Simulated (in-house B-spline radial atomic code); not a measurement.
## Binding energies in Cf7+

NIST's tabulated ground configuration is [Rn] 5f5; each binding energy is the energy of the ion with one electron taken from that subshell, relaxed, less that of the parent. All numbers are computed (Dirac-Hartree-Fock, average of configuration; Fermi nucleus of rms radius 5.84348 fm) with a B-spline radial code for spherical atoms, not measured. Energies include first-order Breit, QED and recoil terms.

| subshell | X-ray name | binding energy (eV) | -ε (eV) | relaxation (eV) |
| --- | --- | --- | --- | --- |
| 1s | K | 135054 | 136084.1 | 108.3 |
| 2s | L1 | 26140.7 | 26336.9 | 63.6 |
| 2p1/2 | L2 | 25228.6 | 25432.3 | 70.0 |
| 3s | M1 | 6891.6 | 6955.4 | 35.2 |
| 3p3/2 | M3 | 5249.2 | 5296.6 | 32.8 |
| 3d3/2 | M4 | 4608.9 | 4656.2 | 36.8 |
| 3d5/2 | M5 | 4372.2 | 4414.9 | 35.5 |
| 4s | N1 | 1943.3 | 1966.2 | 15.6 |
| 4p1/2 | N2 | 1752.3 | 1775.0 | 15.9 |
| 4d3/2 | N4 | 1118 | 1133.8 | 14.2 |
| 4d5/2 | N5 | 1058.1 | 1072.6 | 13.6 |
| 5s | O1 | 541.4 | 548.7 | 5.5 |
| 5p1/2 | O2 | 461.3 | 468.1 | 5.3 |
| 5p3/2 | O3 | 376.6 | 381.5 | 4.3 |
| 5d3/2 | O4 | 255.4 | 259.3 | 3.8 |
| 5d5/2 | O5 | 242.4 | 245.9 | 3.5 |
| 6s | P1 | 162.4 | 163.7 | 0.9 |
| 6p1/2 | P2 | 133 | 134.1 | 0.8 |
| 6p3/2 | P3 | 114.2 | 114.8 | 0.5 |
| 5f | - | 111.5 | 113.4 | 2.1 |

Relaxation = -ε minus the binding energy without Breit, QED and recoil terms.

Emission lines follow as differences of binding energies, with λ = 12398.42 eV·Å / E:

```tsv
line	holes	energy (eV)	wavelength (Å)
K-L2	1s → 2p1/2	109825.5	0.11289
K-M3	1s → 3p3/2	129804.9	0.095516
L2-M4	2p1/2 → 3d3/2	20619.7	0.60129
L1-M3	2s → 3p3/2	20891.5	0.59347
L2-N4	2p1/2 → 4d3/2	24110.6	0.51423
```

**Question.** What does it cost to remove both a 3d3/2 and a 5s electron?

**Answer.** 5185.2 eV, which is 34.92 eV more than the two single binding energies together.

**Question.** What does it cost to remove both a 3p3/2 and a 5f electron?

**Answer.** 5385.5 eV, which is 24.84 eV more than the two single binding energies together.

Time and hardware: 39 timed runs behind this took 1.8 to 3.3 s of wall time each (median 2.8 s), on one thread (processor not recorded).
